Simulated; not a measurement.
Sr2+, 36 electrons, occupied as [Kr] (the NIST ground configuration). Calculated with a radial shooting solver on a logarithmic mesh with Libxc functionals: Dirac Kohn-Sham, PBE, spin-unpolarised, spherical densities, point nucleus.

Unscreened Slater integrals over Kohn-Sham orbitals (eV). Large and small components are both included.

\begin{tabular}{lr}
integral & value \\ \hline
F0(4p3/2,4p3/2) & 15.737 \\
F2(4p3/2,4p3/2) & 8.2729 \\
F0(4p3/2,4p1/2) & 15.896 \\
G2(4p3/2,4p1/2) & 8.3458 \\
F0(4p3/2,4s1/2) & 16.787 \\
G1(4p3/2,4s1/2) & 11.246 \\
F0(4p3/2,3d5/2) & 20.469 \\
F2(4p3/2,3d5/2) & 4.4092 \\
G1(4p3/2,3d5/2) & 1.4264 \\
G3(4p3/2,3d5/2) & 1.3482 \\
F0(4p1/2,4p1/2) & 16.061 \\
F0(4p1/2,4s1/2) & 16.987 \\
G1(4p1/2,4s1/2) & 11.487 \\
F0(4p1/2,3d5/2) & 20.851 \\
G3(4p1/2,3d5/2) & 1.4112 \\
F0(4s1/2,4s1/2) & 18.113 \\
F0(4s1/2,3d5/2) & 23.100 \\
G2(4s1/2,3d5/2) & 1.9144 \\
F0(3d5/2,3d5/2) & 49.776 \\
F2(3d5/2,3d5/2) & 24.173 \\
F4(3d5/2,3d5/2) & 15.281 \\
\end{tabular}

Run time: the run behind this took 0.11 s on one thread (processor not recorded).
